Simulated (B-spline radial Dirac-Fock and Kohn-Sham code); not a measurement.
# Pu⁺: eigenvalues, ΔSCF and the reference

System: the Pu⁺ ion in the configuration 1s2 2s2 2p6 3s2 3p6 3d10 4s2 4p6 4d10 4f14 5s2 5p6 5d10 5f6 6s2 6p6 7s1.

The density-functional columns are spherical, spin-unpolarised Dirac-Kohn-Sham results without Breit or QED terms: −ε is minus the orbital energy of the initial state and ΔSCF the difference of two total energies. The reference in the last column comes from relaxed Dirac-Fock hole states (ΔSCF) with Breit and QED corrections and a finite nucleus. All numbers are from a radial finite-basis atomic code, in eV; a selection of levels is shown. The Kohn-Sham columns are given as differences from the reference. For the 1s level of heavy atoms much of the gap between ΔSCF and the reference is the Breit and QED part, -794.1 eV here; for other levels the error of the functional can be larger.

```
     level  LDA −ε − DF  LDA ΔSCF − DF  PBE −ε − DF  PBE ΔSCF − DF  Dirac-Fock
    K (1s)         -4.2         +792.4        +84.3         +884.2    121790.7
   L1 (2s)       -183.5          -31.1       -168.9          -16.8     23122.7
L2 (2p1/2)       -106.3          +95.1        -98.8         +102.4     22276.0
L3 (2p3/2)       -152.2           +1.2       -149.2           +4.0     18065.5
   M1 (3s)       -116.3          -71.3       -112.3          -67.5      5950.1
M2 (3p1/2)        -90.6          -41.4        -88.9          -39.8      5567.0
M3 (3p3/2)        -92.8          -51.4        -92.2          -50.9      4583.0
M4 (3d3/2)        -67.7          -17.1        -67.9          -17.3      3983.3
M5 (3d5/2)        -70.9          -22.8        -71.2          -23.1      3788.6
   N1 (4s)        -68.6          -49.4        -66.7          -47.6      1575.9
N2 (4p1/2)        -57.6          -38.3        -56.7          -37.4      1401.5
N3 (4p3/2)        -56.2          -38.9        -55.4          -38.1      1139.9
N4 (4d3/2)        -41.1          -23.7        -41.0          -23.6       862.4
N5 (4d5/2)        -40.9          -24.0        -40.8          -23.9       814.6
N6 (4f5/2)        -19.5           -1.8        -20.0           -2.2       447.6
N7 (4f7/2)        -19.9           -2.4        -20.3           -2.9       435.4
   O1 (5s)        -25.2          -15.9        -25.4          -16.1       366.5
O2 (5p1/2)        -19.4          -10.3        -19.8          -10.8       295.8
O3 (5p3/2)        -20.5          -12.2        -20.5          -12.2       233.4
O4 (5d3/2)         -9.7           -2.1         -9.9           -2.2       127.1
O5 (5d5/2)         -9.8           -2.3         -9.9           -2.4       117.7
 O6,7 (5f)         -2.5           +3.3         -2.7           +3.1       10.73
P2 (6p1/2)         -4.0           +1.5         -4.3           +1.1       40.40
P3 (6p3/2)         -3.7           +1.3         -3.9           +1.1       30.14
   Q1 (7s)         -1.4           +1.3         -1.7           +1.1       10.65
```

For the outermost level NIST gives 11.5 ± 0.4 eV (semi-empirical); the differences from it are LDA −ε -2.29, LDA ΔSCF +0.47, PBE −ε -2.58, PBE ΔSCF +0.21, Dirac-Fock -0.85 eV.

Values without a named source are computed, but for edge energies of neutral atoms, which are taken from tables.
